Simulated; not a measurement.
Results of a calculation; reference values are marked as such.
Cf V, 94 electrons, occupied as [Hg] 5f8 6p5 7p1 (not the ground configuration).

Level of theory: Dirac Kohn-Sham, exchange-only PBE, spin-unpolarised, spherical densities, finite nucleus; open shells fill j = l - 1/2 first; Fermi nuclear charge, rms radius 5.84 fm (estimated from 0.836 A^(1/3) + 0.57 fm) (a radial shooting solver on a logarithmic mesh with Libxc functionals).

Energy parts (eV):
part                   energy
total              -899752.05
kinetic            1142290.87
electron-nucleus  -2355350.57
Hartree             327763.30
exchange            -14455.65

Orbitals (lengths in bohr, moments of r in powers of bohr; <r^-3> diverges for s and p1/2; r(90%) holds 90 % of the orbital's charge):
| orbital | occ. | eigenvalue (eV) | r(90%) | <r^-3> | small-component weight |
|---|---|---|---|---|---|
| 1s1/2 | 2 | -135159.1 | 0.0231 | - | 1.48e-01 |
| 2s1/2 | 2 | -25910.04 | 0.0814 | - | 3.53e-02 |
| 2p1/2 | 2 | -25076.97 | 0.0700 | - | 3.55e-02 |
| 2p3/2 | 4 | -19811.08 | 0.0848 | 44570 | 2.92e-02 |
| 3s1/2 | 2 | -6707.904 | 0.198 | - | 1.22e-02 |
| 3p1/2 | 2 | -6319.360 | 0.190 | - | 1.22e-02 |
| 3p3/2 | 4 | -5086.072 | 0.217 | 11370 | 1.03e-02 |
| 3d3/2 | 4 | -4470.907 | 0.193 | 2037 | 1.02e-02 |
| 3d5/2 | 6 | -4230.276 | 0.201 | 1506 | 9.79e-03 |
| 4s1/2 | 2 | -1806.969 | 0.414 | - | 4.55e-03 |
| 4p1/2 | 2 | -1626.788 | 0.415 | - | 4.45e-03 |
| 4p3/2 | 4 | -1295.071 | 0.467 | 3107 | 3.73e-03 |
| 4d3/2 | 4 | -1009.109 | 0.471 | 529.8 | 3.52e-03 |
| 4d5/2 | 6 | -949.5651 | 0.486 | 380.4 | 3.35e-03 |
| 4f5/2 | 6 | -572.8333 | 0.482 | 97.61 | 3.01e-03 |
| 4f7/2 | 8 | -556.5122 | 0.489 | 90.55 | 2.94e-03 |
| 5s1/2 | 2 | -450.2974 | 0.831 | - | 1.56e-03 |
| 5p1/2 | 2 | -376.6694 | 0.865 | - | 1.46e-03 |
| 5p3/2 | 4 | -292.1532 | 0.978 | 788.0 | 1.19e-03 |
| 5d3/2 | 4 | -183.8683 | 1.09 | 114.8 | 9.81e-04 |
| 5d5/2 | 6 | -171.2239 | 1.13 | 81.00 | 9.23e-04 |
| 5f5/2 | 6 | -53.0830 | 1.65 | 11.71 | 5.18e-04 |
| 5f7/2 | 2 | -51.2130 | 1.69 | 10.63 | 4.97e-04 |
| 6s1/2 | 2 | -102.8143 | 1.79 | - | 4.01e-04 |
| 6p1/2 | 2 | -79.9290 | 1.98 | - | 3.34e-04 |
| 6p3/2 | 3 | -64.7283 | 2.28 | 137.0 | 2.54e-04 |
| 7p1/2 | 1 | -28.7356 | 4.37 | - | 7.80e-05 |
| 7p3/2 | 0 | -25.5741 | 4.84 | 30.29 | 6.59e-05 |

The highest occupied level is 7p1/2 at -28.736 eV. The density falls to 0.001 e/bohr^3 at r = 4.11 bohr. The electron density at the nucleus is 1.028e+07 e/bohr^3.

Timing: the calculation behind this took 0.18 s (wall time) on one thread (processor not recorded).
